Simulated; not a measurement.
Values are calculated unless marked as measured or tabulated.
All-electron atom: Yb V in [Xe] 4f12 (the NIST ground configuration).

Code: a radial shooting solver on a logarithmic mesh with Libxc functionals. Model: Dirac Kohn-Sham, PBEsol, spin-unpolarised, spherical densities, finite nucleus; open shells fill j = l - 1/2 first; Fermi nuclear charge, rms radius 5.3108 fm.

Energy parts (eV):
part                      energy
total                 -382771.32
kinetic                425106.01
electron-nucleus      -946967.03
Hartree                146933.56
exchange-correlation    -7843.86

Orbitals (lengths in bohr, moments of r in powers of bohr; r(max) is where P^2 peaks):
orbital  occ.  eigenvalue (eV)      <r>   r(max)      <r^2>
1s1/2       2        -61181.30  0.01967  0.01237  0.0005303
2s1/2       2        -10406.84  0.08278  0.07079   0.008158
2p1/2       2        -9931.000  0.06874  0.05297   0.005863
2p3/2       4        -8884.741  0.07624  0.05939   0.007075
3s1/2       2        -2390.087   0.2164   0.1998    0.05365
3p1/2       2        -2179.681   0.2061   0.1875    0.04949
3p3/2       4        -1957.692   0.2202   0.2008    0.05624
3d3/2       4        -1598.696   0.1936   0.1581    0.04404
3d5/2       6        -1550.191   0.1979   0.1618    0.04591
4s1/2       2        -515.3058   0.4871   0.4554     0.2681
4p1/2       2        -430.0669   0.4945   0.4565     0.2787
4p3/2       4        -379.4379   0.5266   0.4849     0.3157
4d3/2       4        -238.9541   0.5502   0.4851     0.3515
4d5/2       6        -229.6797   0.5614   0.4942     0.3658
4f5/2       6         -57.8867   0.6918   0.4739     0.6090
4f7/2       6         -56.4104   0.7024   0.4789     0.6287
5s1/2       2        -103.3951    1.163    1.052      1.518
5p1/2       2         -78.8036    1.279    1.134      1.847
5p3/2       4         -71.5091    1.369    1.213      2.112
5d3/2       0         -38.8776    1.812    1.533      3.754
5d5/2       0         -38.1109    1.847    1.565      3.898
6s1/2       0         -34.1100    2.653    2.481      7.824
6p1/2       0         -27.6433    2.998    2.807      10.01
6p3/2       0         -26.1910    3.147    2.960      11.03

The highest occupied level is 4f7/2 at -56.410 eV. The density falls to 0.001 e/bohr^3 at r = 2.93 bohr. The electron density at the nucleus is 1.025e+06 e/bohr^3.

The run behind this needed 0.09 s (wall time) on one thread (processor not recorded).
